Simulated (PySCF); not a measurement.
PySCF input for Si(OSiH3)2(NHSiH3)(Me) (CH13NO2Si4), SMILES C[Si](N[SiH3])(O[SiH3])O[SiH3], PBE/def2-SVP. The structure is a stationary point at B3LYP-D3(BJ)/def2-SVP. Other conformers were not sampled.

```python
import numpy as np
from pyscf import gto, scf, dft, lo
from pyscf.data import radii
from pyscf.prop.polarizability import rks as pol

mol = gto.M(
    atom='''
    C     1.46057130    0.22786322   -1.95374085
    Si    0.46864421    0.22667881   -0.38557493
    N     1.15172236   -0.74586126    0.87595579
    Si    1.68721343   -2.40424172    0.82742565
    O     0.34591972    1.75425143    0.25388308
    Si   -0.76029040    2.99687515    0.29682111
    O    -1.06823802   -0.29975387   -0.75925024
    Si   -2.23598468   -1.19441825    0.02170275
    H     0.94674529    0.80897080   -2.73535780
    H     1.59600922   -0.79860676   -2.32976799
    H     2.45513626    0.66865025   -1.78474013
    H     1.25149003   -0.25213114    1.76105578
    H     1.36756990   -2.91967773   -0.53340286
    H     3.15675630   -2.53854067    1.06345132
    H     0.99153110   -3.24209095    1.84889701
    H    -2.02801518    2.55026513    0.94305095
    H    -0.16839886    4.10824667    1.08909325
    H    -1.06283128    3.47968364   -1.08173904
    H    -3.45276035   -1.20937045   -0.83350946
    H    -2.56979069   -0.59254499    1.34543218
    H    -1.76453562   -2.59350016    0.23598451
    ''',
    basis='def2-SVP',
    charge=0,
    spin=0,
    max_memory=1600,
    verbose=4,
)
mf = dft.RKS(mol, xc='pbe').density_fit(auxbasis='def2-universal-jkfit')
mf.grids.level = 3
mf.conv_tol = 1e-10
mf.max_cycle = 100
mf.kernel()
mf.analyze()

# [left out here: the lines that compute and print the populations, bond orders and multipoles]
```

Program output:

```
PySCF version 2.14.0

[INPUT] verbose = 4
[INPUT] num. atoms = 21
[INPUT] num. electrons = 98
[INPUT] charge = 0
[INPUT] spin (= nelec alpha-beta = 2S) = 0
[INPUT] symmetry False subgroup None
[INPUT] Mole.unit = angstrom
[INPUT] Symbol           X                Y                Z      unit          X                Y                Z       unit  Magmom
[INPUT]  1 C      1.460571300000   0.227863220000  -1.953740850000 AA    2.760079742400   0.430599079662  -3.692035124875 Bohr   0.0
[INPUT]  2 Si     0.468644210000   0.226678810000  -0.385574930000 AA    0.885609206763   0.428360869142  -0.728631018198 Bohr   0.0
[INPUT]  3 N      1.151722360000  -0.745861260000   0.875955790000 AA    2.176439831938  -1.409473508323   1.655316540327 Bohr   0.0
[INPUT]  4 Si     1.687213430000  -2.404241720000   0.827425650000 AA    3.188371296388  -4.543358388053   1.563607866940 Bohr   0.0
[INPUT]  5 O      0.345919720000   1.754251430000   0.253883080000 AA    0.653693531886   3.315054756327   0.479769488861 Bohr   0.0
[INPUT]  6 Si    -0.760290400000   2.996875150000   0.296821110000 AA   -1.436740631136   5.663273263015   0.560910605889 Bohr   0.0
[INPUT]  7 O     -1.068238020000  -0.299753870000  -0.759250240000 AA   -2.018677293648  -0.566452719078  -1.434775013610 Bohr   0.0
[INPUT]  8 Si    -2.235984680000  -1.194418250000   0.021702750000 AA   -4.225398663923  -2.257123370682   0.041012253650 Bohr   0.0
[INPUT]  9 H      0.946745290000   0.808970800000  -2.735357800000 AA    1.789089307822   1.528733254770  -5.169077094693 Bohr   0.0
[INPUT] 10 H      1.596009220000  -0.798606760000  -2.329767990000 AA    3.016020318081  -1.509148057626  -4.402623434878 Bohr   0.0
[INPUT] 11 H      2.455136260000   0.668650250000  -1.784740130000 AA    4.639535129889   1.263565845622  -3.372670049221 Bohr   0.0
[INPUT] 12 H      1.251490030000  -0.252131140000   1.761055780000 AA    2.364973404324  -0.476458802074   3.327913114282 Bohr   0.0
[INPUT] 13 H      1.367569900000  -2.919677730000  -0.533402860000 AA    2.584332567199  -5.517391281692  -1.007985319460 Bohr   0.0
[INPUT] 14 H      3.156756300000  -2.538540670000   1.063451320000 AA    5.965404848995  -4.797146622370   2.009631741607 Bohr   0.0
[INPUT] 15 H      0.991531100000  -3.242090950000   1.848897010000 AA    1.873722222989  -6.126663966431   3.493908981427 Bohr   0.0
[INPUT] 16 H     -2.028015180000   2.550265130000   0.943050950000 AA   -3.832393266661   4.819302640728   1.782108017011 Bohr   0.0
[INPUT] 17 H     -0.168398860000   4.108246670000   1.089093250000 AA   -0.318227725089   7.763461058456   2.058087966612 Bohr   0.0
[INPUT] 18 H     -1.062831280000   3.479683640000  -1.081739040000 AA   -2.008460035821   6.575649079730  -2.044190523850 Bohr   0.0
[INPUT] 19 H     -3.452760350000  -1.209370450000  -0.833509460000 AA   -6.524771435257  -2.285378933642  -1.575104601634 Bohr   0.0
[INPUT] 20 H     -2.569790690000  -0.592544990000   1.345432180000 AA   -4.856200601557  -1.119747747583   2.542498339377 Bohr   0.0
[INPUT] 21 H     -1.764535620000  -2.593500160000   0.235984510000 AA   -3.334489058840  -4.901005006416   0.445946093540 Bohr   0.0

nuclear repulsion = 766.546452868362
number of shells = 95
number of NR pGTOs = 331
number of NR cGTOs = 193
basis = def2-SVP
ecp = {}


[settings echo left out]
init E= -1408.04596236296
  HOMO = -0.314679773391392  LUMO = -0.0710880442520798  gap/eV = 6.62847
cycle= 1 E= -1407.53546482206  delta_E= 0.51  |g|= 1.25  |ddm|= 4.46
  HOMO = -0.0743383650281513  LUMO = 0.0099372063751586  gap/eV = 2.29326
cycle= 2 E= -1406.21986974651  delta_E= 1.32  |g|= 2.76  |ddm|= 4.05
  HOMO = -0.225887524768971  LUMO = -0.0246643195559626  gap/eV = 5.47556
cycle= 3 E= -1407.82163416777  delta_E= -1.6  |g|= 0.309  |ddm|= 3.36
  HOMO = -0.233211957416032  LUMO = -0.01951487191862  gap/eV = 5.81499
cycle= 4 E= -1407.84203213646  delta_E= -0.0204  |g|= 0.161  |ddm|= 0.498
  HOMO = -0.217615174061518  LUMO = -0.0187824366059965  gap/eV = 5.41051
cycle= 5 E= -1407.84720473518  delta_E= -0.00517  |g|= 0.0571  |ddm|= 0.175
  HOMO = -0.225260250186085  LUMO = -0.0199435085162172  gap/eV = 5.58695
cycle= 6 E= -1407.84805543393  delta_E= -0.000851  |g|= 0.0152  |ddm|= 0.0743
  HOMO = -0.224660709812132  LUMO = -0.0199037446604637  gap/eV = 5.57172
cycle= 7 E= -1407.84810892878  delta_E= -5.35e-05  |g|= 0.00453  |ddm|= 0.0169
  HOMO = -0.224594087474626  LUMO = -0.0198092409698001  gap/eV = 5.57248
cycle= 8 E= -1407.84811342653  delta_E= -4.5e-06  |g|= 0.0013  |ddm|= 0.00497
  HOMO = -0.224591033311726  LUMO = -0.0198032637066259  gap/eV = 5.57256
cycle= 9 E= -1407.84811370123  delta_E= -2.75e-07  |g|= 0.000662  |ddm|= 0.00157
  HOMO = -0.224578841074073  LUMO = -0.0198104596628008  gap/eV = 5.57203
cycle= 10 E= -1407.84811378977  delta_E= -8.85e-08  |g|= 9.6e-05  |ddm|= 0.000644
  HOMO = -0.224593251488142  LUMO = -0.0198195683866085  gap/eV = 5.57218
cycle= 11 E= -1407.84811379188  delta_E= -2.11e-09  |g|= 4.93e-05  |ddm|= 0.000188
[...]
pop of  3 Si 4px          0.00904
pop of  3 Si 4py          0.00969
pop of  3 Si 4pz          0.00816
pop of  3 Si 3dxy         0.00940
pop of  3 Si 3dyz         0.00595
pop of  3 Si 3dz^2        0.00558
pop of  3 Si 3dxz         0.00257
pop of  3 Si 3dx2-y2      0.01049
pop of  4 O 1s            1.99992
pop of  4 O 2s            1.60740
pop of  4 O 3s            0.00172
pop of  4 O 2px           1.74750
pop of  4 O 2py           1.59605
pop of  4 O 2pz           1.79965
pop of  4 O 3px           0.00294
pop of  4 O 3py           0.00140
pop of  4 O 3pz           0.00349
pop of  4 O 3dxy          0.00116
pop of  4 O 3dyz          0.00068
pop of  4 O 3dz^2         0.00063
pop of  4 O 3dxz          0.00055
pop of  4 O 3dx2-y2       0.00088
pop of  5 Si 1s           1.99999
pop of  5 Si 2s           1.99974
pop of  5 Si 3s           1.05541
pop of  5 Si 4s           0.00692
pop of  5 Si 2px          1.99981
pop of  5 Si 2py          1.99980
pop of  5 Si 2pz          1.99983
pop of  5 Si 3px          0.68895
pop of  5 Si 3py          0.64187
pop of  5 Si 3pz          0.85778
pop of  5 Si 4px          0.01163
pop of  5 Si 4py          0.00888
pop of  5 Si 4pz          0.01108
pop of  5 Si 3dxy         0.00702
pop of  5 Si 3dyz         0.00934
pop of  5 Si 3dz^2        0.00452
pop of  5 Si 3dxz         0.00674
pop of  5 Si 3dx2-y2      0.01016
pop of  6 O 1s            1.99992
pop of  6 O 2s            1.61988
pop of  6 O 3s            0.00277
pop of  6 O 2px           1.60227
pop of  6 O 2py           1.74445
pop of  6 O 2pz           1.78748
pop of  6 O 3px           0.00167
pop of  6 O 3py           0.00281
pop of  6 O 3pz           0.00340
pop of  6 O 3dxy          0.00076
pop of  6 O 3dyz          0.00081
pop of  6 O 3dz^2         0.00079
pop of  6 O 3dxz          0.00113
pop of  6 O 3dx2-y2       0.00067
pop of  7 Si 1s           1.99999
pop of  7 Si 2s           1.99974
pop of  7 Si 3s           1.05513
pop of  7 Si 4s           0.00708
pop of  7 Si 2px          1.99980
pop of  7 Si 2py          1.99981
pop of  7 Si 2pz          1.99982
pop of  7 Si 3px          0.67297
pop of  7 Si 3py          0.74737
pop of  7 Si 3pz          0.77378
pop of  7 Si 4px          0.00877
pop of  7 Si 4py          0.01023
pop of  7 Si 4pz          0.01181
pop of  7 Si 3dxy         0.00582
pop of  7 Si 3dyz         0.00496
pop of  7 Si 3dz^2        0.00745
pop of  7 Si 3dxz         0.00904
pop of  7 Si 3dx2-y2      0.01087
pop of  8 H 1s            0.86677
pop of  8 H 2s            0.00695
pop of  8 H 2px           0.00024
pop of  8 H 2py           0.00026
pop of  8 H 2pz           0.00055
pop of  9 H 1s            0.86838
pop of  9 H 2s            0.00636
pop of  9 H 2px           0.00010
pop of  9 H 2py           0.00075
pop of  9 H 2pz           0.00026
pop of  10 H 1s           0.86868
pop of  10 H 2s           0.00675
pop of  10 H 2px          0.00075
pop of  10 H 2py          0.00018
pop of  10 H 2pz          0.00012
pop of  11 H 1s           0.75618
pop of  11 H 2s           0.00995
pop of  11 H 2px          0.00112
pop of  11 H 2py          0.00058
pop of  11 H 2pz          0.00091
pop of  12 H 1s           1.08494
pop of  12 H 2s           0.00334
pop of  12 H 2px          0.00017
pop of  12 H 2py          0.00045
pop of  12 H 2pz          0.00253
pop of  13 H 1s           1.09884
pop of  13 H 2s           0.00449
pop of  13 H 2px          0.00312
pop of  13 H 2py          0.00013
pop of  13 H 2pz          0.00011
pop of  14 H 1s           1.09404
pop of  14 H 2s           0.00430
pop of  14 H 2px          0.00080
pop of  14 H 2py          0.00096
pop of  14 H 2pz          0.00161
pop of  15 H 1s           1.09832
pop of  15 H 2s           0.00421
pop of  15 H 2px          0.00234
pop of  15 H 2py          0.00060
pop of  15 H 2pz          0.00067
pop of  16 H 1s           1.08939
pop of  16 H 2s           0.00429
pop of  16 H 2px          0.00074
pop of  16 H 2py          0.00180
pop of  16 H 2pz          0.00099
pop of  17 H 1s           1.09935
pop of  17 H 2s           0.00429
pop of  17 H 2px          0.00017
pop of  17 H 2py          0.00034
pop of  17 H 2pz          0.00309
pop of  18 H 1s           1.08792
pop of  18 H 2s           0.00441
pop of  18 H 2px          0.00217
pop of  18 H 2py          0.00005
pop of  18 H 2pz          0.00131
pop of  19 H 1s           1.10095
pop of  19 H 2s           0.00416
pop of  19 H 2px          0.00020
pop of  19 H 2py          0.00079
pop of  19 H 2pz          0.00259
pop of  20 H 1s           1.10017
pop of  20 H 2s           0.00408
pop of  20 H 2px          0.00059
pop of  20 H 2py          0.00287
pop of  20 H 2pz          0.00010
 [note: PySCF takes these on meta-Lowdin orbitals]
 ** Mulliken atomic charges  **
charge of    0C =     -0.57117
charge of    1Si =      1.26490
charge of    2N =     -0.75129
charge of    3Si =      0.55292
charge of    4O =     -0.76398
charge of    5Si =      0.68052
charge of    6O =     -0.76881
charge of    7Si =      0.67554
charge of    8H =      0.12523
charge of    9H =      0.12415
charge of   10H =      0.12352
charge of   11H =      0.23126
charge of   12H =     -0.09143
charge of   13H =     -0.10670
charge of   14H =     -0.10171
charge of   15H =     -0.10614
charge of   16H =     -0.09721
charge of   17H =     -0.10724
charge of   18H =     -0.09587
charge of   19H =     -0.10870
charge of   20H =     -0.10781
Dipole moment(X, Y, Z, Debye):  0.47663,  0.13400,  0.31981
Mulliken charges [-0.268   0.7804 -0.475   0.3749 -0.4978  0.4777 -0.5061  0.4626  0.0648
  0.0616  0.0645  0.1535 -0.0709 -0.0734 -0.0694 -0.0802 -0.08   -0.0831
 -0.0755 -0.0833 -0.0774] spin [0. 0. 0. 0. 0. 0. 0. 0. 0. 0. 0. 0. 0. 0. 0. 0. 0. 0. 0. 0. 0.]
lowdin charges [-0.2573  0.5595 -0.3321  0.4196 -0.3144  0.448  -0.3181  0.442   0.0481
  0.0463  0.0466  0.0814 -0.089  -0.0994 -0.0959 -0.0984 -0.095  -0.0988
 -0.0937 -0.1    -0.0992] spin [0. 0. 0. 0. 0. 0. 0. 0. 0. 0. 0. 0. 0. 0. 0. 0. 0. 0. 0. 0. 0.]
meta_lowdin charges [-0.5712  1.2649 -0.7513  0.5529 -0.764   0.6805 -0.7688  0.6755  0.1252
  0.1242  0.1235  0.2313 -0.0914 -0.1067 -0.1017 -0.1061 -0.0972 -0.1072
 -0.0959 -0.1087 -0.1078] spin [0. 0. 0. 0. 0. 0. 0. 0. 0. 0. 0. 0. 0. 0. 0. 0. 0. 0. 0. 0. 0.]
IAO charges [-0.7345  1.4269 -0.8948  0.6737 -0.8195  0.7904 -0.824   0.785   0.1607
  0.1583  0.1584  0.27   -0.1141 -0.13   -0.1251 -0.1335 -0.1225 -0.1346
 -0.1204 -0.1358 -0.1346] spin [0. 0. 0. 0. 0. 0. 0. 0. 0. 0. 0. 0. 0. 0. 0. 0. 0. 0. 0. 0. 0.]
bond order C1-Si2: Mayer 1.000, Wiberg (Lowdin) 1.013
bond order Si2-N3: Mayer 1.050, Wiberg (Lowdin) 1.148
bond order N3-Si4: Mayer 1.073, Wiberg (Lowdin) 1.174
bond order Si2-O5: Mayer 1.075, Wiberg (Lowdin) 1.228
bond order O5-Si6: Mayer 1.057, Wiberg (Lowdin) 1.250
bond order Si2-O7: Mayer 1.048, Wiberg (Lowdin) 1.214
bond order O7-Si8: Mayer 1.057, Wiberg (Lowdin) 1.247
bond order C1-H9: Mayer 0.949, Wiberg (Lowdin) 0.958
bond order C1-H10: Mayer 0.948, Wiberg (Lowdin) 0.957
bond order C1-H11: Mayer 0.952, Wiberg (Lowdin) 0.960
bond order N3-H12: Mayer 0.914, Wiberg (Lowdin) 1.009
bond order Si4-H13: Mayer 0.944, Wiberg (Lowdin) 0.968
bond order Si4-H14: Mayer 0.915, Wiberg (Lowdin) 0.962
bond order Si4-H15: Mayer 0.925, Wiberg (Lowdin) 0.964
bond order Si6-H16: Mayer 0.924, Wiberg (Lowdin) 0.964
bond order Si6-H17: Mayer 0.928, Wiberg (Lowdin) 0.970
bond order Si6-H18: Mayer 0.926, Wiberg (Lowdin) 0.965
bond order Si8-H19: Mayer 0.931, Wiberg (Lowdin) 0.971
bond order Si8-H20: Mayer 0.924, Wiberg (Lowdin) 0.963
bond order Si8-H21: Mayer 0.921, Wiberg (Lowdin) 0.962
dipole / D [0.4766 0.134  0.3198] traceless quadrupole (Buckingham) / D A [[-0.9875 -0.2496 -1.3004]
 [-0.2496 -1.6093  0.1104]
 [-1.3004  0.1104  2.5969]]
ESP charges [-0.6521  1.0368 -0.7482  0.3513 -0.5047  0.4016 -0.4524  0.359   0.1626
  0.1625  0.1611  0.3652 -0.0565 -0.0817 -0.0748 -0.0758 -0.0681 -0.077
 -0.0599 -0.0756 -0.0736]
Isotropic polarizability 115.113020234
Polarizability anisotropy 16.4799542025
 [note: PySCF takes this from the diagonal elements only, so it depends on the axes; with the off-diagonal elements (xy -5.98, xz 0.01, yz -4.16 bohr^3) the rotationally invariant anisotropy is larger]
```

Self-consistency was reached.
